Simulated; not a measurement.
Relaxation of H2S2 (intended: SMILES SS; bond S1-H3 stretched by 0.9 A). Method: PBE/def2-TZVP, restricted.

Input:
```yaml
crystal:
  periodic: [false, false, false]
  atoms:
    - { symbol: S, position_ang: [-0.8015, 0.6575, 0.7046] }
    - { symbol: S, position_ang: [0.9849, 0.6572, -0.4517] }
    - { symbol: H, position_ang: [-1.7536, -0.9812, -0.6114] }
    - { symbol: H, position_ang: [1.5702, -0.3335, 0.3585] }
basis:
  gaussian: { orbitals: def2-TZVP }
hamiltonian:
  xc: pbe
magnetization:
  spin_polarized: false
relax:
  f_tol: 0.004
  max_steps: 150
  escape_saddle: false
```

Output:

```
[...]
mean field evaluation 16: about -21691.9485 eV, gradient 4.7e-5 eV
mean field -21691.94850802 eV, -797.1644043389 hartree, gradient 4.7e-5 eV, S^2 0.000000; 0 other end points of the search recorded, 0 dependent functions left out
the calculation of the forces begins
reference -21691.94853726 eV, -797.1644054136 hartree; 17, 17 occupied and 69, 69 virtual orbitals, 610 factors
relax step   1: F+E_penalty+E_count = -21691.94850802 eV  Δ(F+E_penalty+E_count) = +0.000e0 eV  max|allowed force component| = 2.738e0 eV/Å  Δτ_max = 0.0000 Å  (27 SCF iters, accepted)
these checks for a lower state are left out or cut short: starts, cluster_reference, orbital_swaps, neighbouring_geometries, increment
integrals: 0.02 GiB planned
610 factors; their error is unknown
mean field: 0.17 GiB planned
mean field -21693.13775106 eV, -797.2081082146 hartree, gradient 2.1e-5 eV, S^2 0.000000; 0 other end points of the search recorded, 0 dependent functions left out
the calculation of the forces begins
reference -21693.13778090 eV, -797.2081093111 hartree; 17, 17 occupied and 69, 69 virtual orbitals, 610 factors
relax step   2: F+E_penalty+E_count = -21693.13775106 eV  Δ(F+E_penalty+E_count) = -1.189e0 eV  max|allowed force component| = 2.288e0 eV/Å  Δτ_max = 0.1950 Å  (29 SCF iters, accepted)
these checks for a lower state are left out or cut short: starts, cluster_reference, orbital_swaps, neighbouring_geometries, increment
integrals: 0.02 GiB planned
610 factors; their error is unknown
mean field: 0.17 GiB planned
mean field evaluation 32: about -21694.3850 eV, gradient 8.0e-6 eV
mean field -21694.38502836 eV, -797.2539448098 hartree, gradient 8.0e-6 eV, S^2 0.000000; 0 other end points of the search recorded, 0 dependent functions left out
the calculation of the forces begins
reference -21694.38505710 eV, -797.2539458659 hartree; 17, 17 occupied and 69, 69 virtual orbitals, 610 factors
relax step   3: F+E_penalty+E_count = -21694.38502836 eV  Δ(F+E_penalty+E_count) = -1.247e0 eV  max|allowed force component| = 1.900e0 eV/Å  Δτ_max = 0.1948 Å  (34 SCF iters, accepted)
these checks for a lower state are left out or cut short: starts, cluster_reference, orbital_swaps, neighbouring_geometries, increment
integrals: 0.02 GiB planned
610 factors; their error is unknown
mean field: 0.17 GiB planned
mean field -21694.47469445 eV, -797.2572399779 hartree, gradient 9.4e-6 eV, S^2 0.000000; 0 other end points of the search recorded, 0 dependent functions left out
the calculation of the forces begins
reference -21694.47472141 eV, -797.2572409688 hartree; 17, 17 occupied and 69, 69 virtual orbitals, 610 factors
relax step   4: F+E_penalty+E_count = -21694.47469445 eV  Δ(F+E_penalty+E_count) = -8.967e-2 eV  max|allowed force component| = 3.282e0 eV/Å  Δτ_max = 0.1990 Å  (33 SCF iters, accepted)
these checks for a lower state are left out or cut short: starts, cluster_reference, orbital_swaps, neighbouring_geometries, increment
integrals: 0.02 GiB planned
610 factors; their error is unknown
mean field: 0.17 GiB planned
mean field -21694.73584672 eV, -797.2668371470 hartree, gradient 7.4e-6 eV, S^2 0.000000; 0 other end points of the search recorded, 0 dependent functions left out
the calculation of the forces begins
reference -21694.73587401 eV, -797.2668381497 hartree; 17, 17 occupied and 69, 69 virtual orbitals, 610 factors
relax step   5: F+E_penalty+E_count = -21694.73584672 eV  Δ(F+E_penalty+E_count) = -2.612e-1 eV  max|allowed force component| = 5.242e-1 eV/Å  Δτ_max = 0.1384 Å  (28 SCF iters, accepted)
these checks for a lower state are left out or cut short: starts, cluster_reference, orbital_swaps, neighbouring_geometries, increment
integrals: 0.02 GiB planned
610 factors; their error is unknown
mean field: 0.17 GiB planned
mean field -21694.75003617 eV, -797.2673585994 hartree, gradient 1.5e-5 eV, S^2 0.000000; 0 other end points of the search recorded, 0 dependent functions left out
the calculation of the forces begins
reference -21694.75006363 eV, -797.2673596088 hartree; 17, 17 occupied and 69, 69 virtual orbitals, 610 factors
relax step   6: F+E_penalty+E_count = -21694.75003617 eV  Δ(F+E_penalty+E_count) = -1.419e-2 eV  max|allowed force component| = 2.303e-1 eV/Å  Δτ_max = 0.1213 Å  (27 SCF iters, accepted)
these checks for a lower state are left out or cut short: starts, cluster_reference, orbital_swaps, neighbouring_geometries, increment
integrals: 0.02 GiB planned
610 factors; their error is unknown
mean field: 0.17 GiB planned
mean field -21694.75623565 eV, -797.2675864263 hartree, gradient 6.9e-6 eV, S^2 0.000000; 0 other end points of the search recorded, 0 dependent functions left out
the calculation of the forces begins
reference -21694.75626301 eV, -797.2675874316 hartree; 17, 17 occupied and 69, 69 virtual orbitals, 610 factors
relax step   7: F+E_penalty+E_count = -21694.75623565 eV  Δ(F+E_penalty+E_count) = -6.199e-3 eV  max|allowed force component| = 5.084e-2 eV/Å  Δτ_max = 0.0462 Å  (27 SCF iters, accepted)
these checks for a lower state are left out or cut short: starts, cluster_reference, orbital_swaps, neighbouring_geometries, increment
integrals: 0.02 GiB planned
610 factors; their error is unknown
mean field: 0.17 GiB planned
mean field evaluation 64: about -21694.7565 eV, gradient 7.9e-2 eV
mean field -21694.75653573 eV, -797.2675974540 hartree, gradient 7.3e-6 eV, S^2 0.000000; 0 other end points of the search recorded, 0 dependent functions left out
the calculation of the forces begins
reference -21694.75656308 eV, -797.2675984590 hartree; 17, 17 occupied and 69, 69 virtual orbitals, 610 factors
relax step   8: F+E_penalty+E_count = -21694.75653573 eV  Δ(F+E_penalty+E_count) = -3.001e-4 eV  max|allowed force component| = 3.701e-2 eV/Å  Δτ_max = 0.0182 Å  (26 SCF iters, accepted)
these checks for a lower state are left out or cut short: starts, cluster_reference, orbital_swaps, neighbouring_geometries, increment
integrals: 0.02 GiB planned
610 factors; their error is unknown
mean field: 0.17 GiB planned
mean field -21694.75674741 eV, -797.2676052330 hartree, gradient 7.5e-6 eV, S^2 0.000000; 0 other end points of the search recorded, 0 dependent functions left out
the calculation of the forces begins
reference -21694.75677476 eV, -797.2676062380 hartree; 17, 17 occupied and 69, 69 virtual orbitals, 610 factors
relax step   9: F+E_penalty+E_count = -21694.75674741 eV  Δ(F+E_penalty+E_count) = -2.117e-4 eV  max|allowed force component| = 1.035e-2 eV/Å  Δτ_max = 0.0068 Å  (27 SCF iters, accepted)
these checks for a lower state are left out or cut short: starts, cluster_reference, orbital_swaps, neighbouring_geometries, increment
integrals: 0.02 GiB planned
610 factors; their error is unknown
mean field: 0.17 GiB planned
mean field -21694.75675179 eV, -797.2676053940 hartree, gradient 3.3e-5 eV, S^2 0.000000; 0 other end points of the search recorded, 0 dependent functions left out
the calculation of the forces begins
reference -21694.75677914 eV, -797.2676063990 hartree; 17, 17 occupied and 69, 69 virtual orbitals, 610 factors
relax step  10: F+E_penalty+E_count = -21694.75675179 eV  Δ(F+E_penalty+E_count) = -4.382e-6 eV  max|allowed force component| = 6.318e-3 eV/Å  Δτ_max = 0.0005 Å  (18 SCF iters, accepted)
these checks for a lower state are left out or cut short: starts, cluster_reference, orbital_swaps, neighbouring_geometries, increment
integrals: 0.02 GiB planned
610 factors; their error is unknown
mean field: 0.17 GiB planned
mean field -21694.75675340 eV, -797.2676054530 hartree, gradient 1.8e-5 eV, S^2 0.000000; 0 other end points of the search recorded, 0 dependent functions left out
the calculation of the forces begins
reference -21694.75678074 eV, -797.2676064580 hartree; 17, 17 occupied and 69, 69 virtual orbitals, 610 factors
relax step  11: F+E_penalty+E_count = -21694.75675340 eV  Δ(F+E_penalty+E_count) = -1.604e-6 eV  max|allowed force component| = 1.084e-4 eV/Å  Δτ_max = 0.0003 Å  (17 SCF iters, accepted)
integrals: 0.02 GiB planned
610 factors; their error is unknown
mean field: 0.17 GiB planned
mean field evaluation 96: about -21694.7568 eV, gradient 8.9e-4 eV
mean field -21694.75675340 eV, -797.2676054530 hartree, gradient 1.8e-5 eV, S^2 0.000000; 1 other end points of the search recorded, 0 dependent functions left out
the calculation of the forces begins
reference -21694.75678074 eV, -797.2676064580 hartree; 17, 17 occupied and 69, 69 virtual orbitals, 610 factors
Total energy: -21694.75678074 eV, -797.2676064580 hartree
Atom 0 at    -0.984517     0.350516     0.444675 Å, force     0.000048     0.000002     0.000064 eV/Å
Atom 1 at     0.880211     0.588620    -0.410668 Å, force    -0.000108    -0.000055    -0.000051 eV/Å
Atom 2 at    -1.462539    -0.624905    -0.373441 Å, force    -0.000036     0.000029    -0.000079 eV/Å
Atom 3 at     1.566845    -0.314231     0.339434 Å, force     0.000096     0.000025     0.000066 eV/Å
Dipole moment:     0.028092    -0.252897    -0.009159 e Å
```

Vibrations at the relaxed geometry, end of the output:

```
these checks for a lower state are left out or cut short: stability, starts, cluster_reference, orbital_swaps, neighbouring_geometries, increment
integrals: 0.02 GiB planned
610 factors; their error is unknown
mean field: 0.17 GiB planned
mean field -21694.75672888 eV, -797.2676045519 hartree, gradient 9.6e-7 eV, S^2 0.000000; 0 other end points of the search recorded, 0 dependent functions left out
the calculation of the forces begins
reference -21694.75675625 eV, -797.2676055580 hartree; 17, 17 occupied and 69, 69 virtual orbitals, 610 factors
Total energy: -21694.75678202 eV, -797.2676065049 hartree
Atom 0 at    -0.984517     0.350516     0.444675 Å, force     0.000268     0.000007    -0.000059 eV/Å
Atom 1 at     0.880211     0.588620    -0.410668 Å, force    -0.000321    -0.000098     0.000065 eV/Å
Atom 2 at    -1.462539    -0.624905    -0.373441 Å, force    -0.000069     0.000046    -0.000070 eV/Å
Atom 3 at     1.566845    -0.314231     0.339434 Å, force     0.000121     0.000045     0.000064 eV/Å
Dipole moment:     0.028093    -0.252898    -0.009160 e Å
Vibrations: 455.51 503.52 865.01 868.00 2549.16 2552.71 cm⁻¹, zero-point energy 0.483161 eV
```

Outcome: the intended bonds are there; minimum. Bonds are judged by distance (1.2 times the sum of covalent radii, 1.32 for bridging hydrogen, 1.5 where pieces are held stiffly; atoms across a flat four-ring of two O, N, S or halogen bridges, and doubly bridged s-block atoms, are not joined).
